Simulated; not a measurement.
The thallium ion Tl+, configuration [Hg]. Method: Dirac Kohn-Sham, PBE, spin-unpolarised, spherical densities, point nucleus; computed with a radial shooting solver on a logarithmic mesh with Libxc functionals.

Normalised radial functions P(r) = r R(r) (large component), r in bohr:

r           6s1/2
0.003213   0.0628
0.005029   0.0739
0.007871   0.0750
0.01232    0.0535
0.01928   -0.0020
0.03042   -0.0817
0.04762   -0.1157
0.07453   -0.0116
0.1167     0.1554
0.1826     0.0551
0.2858    -0.2284
0.4473     0.0023
0.7057     0.3674
1.105     -0.0898
1.729     -0.6920
2.706     -0.6245
4.235     -0.2278
6.629     -0.0281

6s1/2: eigenvalue -16.311 eV, 5 radial nodes at r = 0.0190, 0.0767, 0.198, 0.446, 1.05 bohr, <r> = 2.39 bohr, 90 % of the charge inside 3.51 bohr.

The calculation behind this took 0.17 s (wall time) on one thread (processor not recorded).
